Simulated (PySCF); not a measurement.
O3Re, charge +1, singlet, at a GFN2-xTB geometry (such geometries of metal compounds can be far from the true shape) (the multiplicity is a formal guess) (core potentials on Re), with bond 2-1 at 1.6 times its length. The HF run is restricted (closed-shell); no spin-broken solution was tried, though one may lie lower at such a stretched bond.

Here is a job for PySCF.
```python
from pyscf import gto, scf

mol = gto.Mole()
mol.atom = '''
    Re    0.09410804   -0.07891784   -0.12125114
    O    -2.15108489   -1.31949474    0.56494268
    O    -0.42814776    1.44831601   -0.50727999
    O     0.85502242    0.14581715    1.33638946
'''
mol.basis = 'def2-sv(p)'
mol.ecp = {'Re': 'def2-sv(p)'}
mol.charge = 1
mol.verbose = 4
mol.build()

mf = scf.RHF(mol)
mf.kernel()
```

Task: Predict the total energy from HF/def2-SV(P) in PySCF.

Result: -301.249985 Ha

Task: Predict the number of basis functions from HF/def2-SV(P).

Result: 67

Task: Give the HOMO energy at the level HF/def2-SV(P).

Result: -17.52 eV

Task: Give the HOMO-LUMO gap at the level HF/def2-SV(P).

Result: 10.09 eV

Task: What nuclear repulsion energy does HF/def2-SV(P) give?

Result: 133.2205 Eh
